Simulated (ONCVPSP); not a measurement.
# Np: variants of one ONCV potential

Base potential:

Np (Z = 93), optimised norm-conserving Vanderbilt (ONCV), made with ONCVPSP 4.0.1 (PBEsol, scalar-relativistic). Core [Xe] 4f14 5d10, reference 5f4 6s2 6p6 6d2 7s1. Waves: 6s+7s: rc 2.55 bohr, ncon 3, nbas 7, qcut 4.3 1/bohr, 2 projectors; 6p: rc 2.00 bohr, ncon 4, nbas 8, qcut 4 1/bohr, 2 projectors, debl 1.1 Ha; 6d: rc 3.30 bohr, ncon 3, nbas 7, qcut 3.9 1/bohr, 2 projectors, debl 1.8 Ha; 5f: rc 1.35 bohr, ncon 4, nbas 7, qcut 8.1 1/bohr, 2 projectors, debl 0.5 Ha. Local part: polynomial inside 1.05 bohr (lpopt 5, dvloc0 1 Ha). Core correction: Teter function, parameters optimised by the program.

Cutoffs, loose and tight: the cutoffs (Ha) at which the residual kinetic energy of the hardest occupied pseudo-wave falls to 1 and 0.1 mHa per electron. They do not see the model core or the augmentation charge, which bear on the density cutoff. Test errors are all-electron minus pseudo excitation energies from the reference, over the configurations 5f4 6s2 6p6 6d1 7s2; 5f4 6s2 6p6 6d1 7s1; 5f4 6s2 6p6 6d1 7s0; 5f4 6s2 6p6 6d1 7s0 7p1. A dash means not determined; rows that change the core or the reference have their own tests.

A true bound ghost makes a file unfit for plane-wave use even where its test errors are small: the radial tests pick states by their node count and pass the ghost by.

```csv
change,outcome,"cutoff, loose","cutoff, tight",bound ghosts,GHOST(+) flags above zero,largest test error (meV)
base,generated,102 Ha,118 Ha,"s, p","d, f",-7.6
"all radii but the core radius scaled by about 0.78 (s 1.98, p 1.56, d 2.56, f 1.06 bohr); local potential polynomial inside 0.82 bohr (lpopt 5, dvloc0 1 Ha)",generated,168 Ha,191 Ha,"s, p, d, f",s,-7.5
"all radii but the core radius scaled by about 0.85 (s 2.16, p 1.70, d 2.80, f 1.14 bohr); local potential polynomial inside 0.90 bohr (lpopt 5, dvloc0 1 Ha)",generated,146 Ha,167 Ha,"s, p, d","s, f",-7.8
"all radii but the core radius scaled by about 0.90 (s 2.30, p 1.80, d 2.98, f 1.22 bohr); local potential polynomial inside 0.94 bohr (lpopt 5, dvloc0 1 Ha)",generated,127 Ha,146 Ha,"s, p, d","s, f",-8.0
"all radii but the core radius scaled by about 1.05 (s 2.68, p 2.10, d 3.46, f 1.42 bohr); local potential polynomial inside 1.10 bohr (lpopt 5, dvloc0 1 Ha)",generated,91 Ha,106 Ha,"s, p","d, f",-7.5
"all radii but the core radius scaled by about 1.10 (s 2.80, p 2.20, d 3.62, f 1.48 bohr); local potential polynomial inside 1.16 bohr (lpopt 5, dvloc0 1 Ha)",generated,81 Ha,96 Ha,"s, p",d,-7.1
"all radii but the core radius scaled by about 1.19 (s 3.02, p 2.38, d 3.92, f 1.60 bohr); local potential polynomial inside 1.24 bohr (lpopt 5, dvloc0 1 Ha)",generated,51 Ha,80 Ha,s,p,-6.3
"all radii but the core radius scaled by about 1.24 (s 3.16, p 2.48, d 4.08, f 1.68 bohr); local potential polynomial inside 1.30 bohr (lpopt 5, dvloc0 1 Ha)",generated,35 Ha,69 Ha,"s, d",p,-5.4
"all radii but the core radius scaled by about 1.32 (s 3.36, p 2.64, d 4.36, f 1.78 bohr); local potential polynomial inside 1.38 bohr (lpopt 5, dvloc0 1 Ha)",generated,31 Ha,58 Ha,s,"p, d",+5.0
```

Reading the sweep of the scale of all radii but the core radius (base = 1) (base included, trends over the rows without a ghost): Bound ghosts are found at 0.78, 0.85, 0.9, 1, 1.05, 1.1, 1.19, 1.24, 1.32. Every judged row has one, so this setting neither creates nor removes them.

Timing: 9 timed runs behind this took 15 to 17 s of wall time each (median 16 s), on one thread (processor not recorded).
